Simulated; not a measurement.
Rh XLV, 1 electrons, occupied as 2p1 (not the ground configuration).

All-electron calculation, Dirac Kohn-Sham, XLYP, spin-unpolarised, spherical densities, point nucleus; open shells are shared between the two j in proportion to 2j + 1. Program: a radial shooting solver on a logarithmic mesh with Libxc functionals.

Energy parts (hartree):
part                      energy
total                 -256.53715
kinetic                265.22137
electron-nucleus      -522.51461
Hartree                  4.17967
exchange-correlation    -3.42358

Orbitals (lengths in bohr, moments of r in powers of bohr):
| orbital | occ. | eigenvalue (hartree) | <r> | small-component weight |
|---|---|---|---|---|
| 1s1/2 | 0 | -1033.719 | 0.03219 | 2.76e-02 |
| 2p1/2 | 0.333333 | -258.1346 | 0.1060 | 6.96e-03 |
| 2p3/2 | 0.666667 | -250.8634 | 0.1101 | 6.77e-03 |
| 3p1/2 | 0 | -113.8596 | 0.2743 | 2.94e-03 |
| 3p3/2 | 0 | -111.8080 | 0.2803 | 2.88e-03 |
| 3d3/2 | 0 | -110.9177 | 0.2349 | 2.92e-03 |
| 3d5/2 | 0 | -110.2641 | 0.2371 | 2.90e-03 |

The highest occupied level is 2p3/2 at -6826.3 eV. The configuration is held as typed, so some empty levels lie below it. The density falls to 0.001 e/bohr^3 at r = 0.41 bohr.

Cost: the calculation behind this took 0.04 s (wall time) on one thread of Arm Neoverse V2. The host was shared with other jobs, which can slow a run.
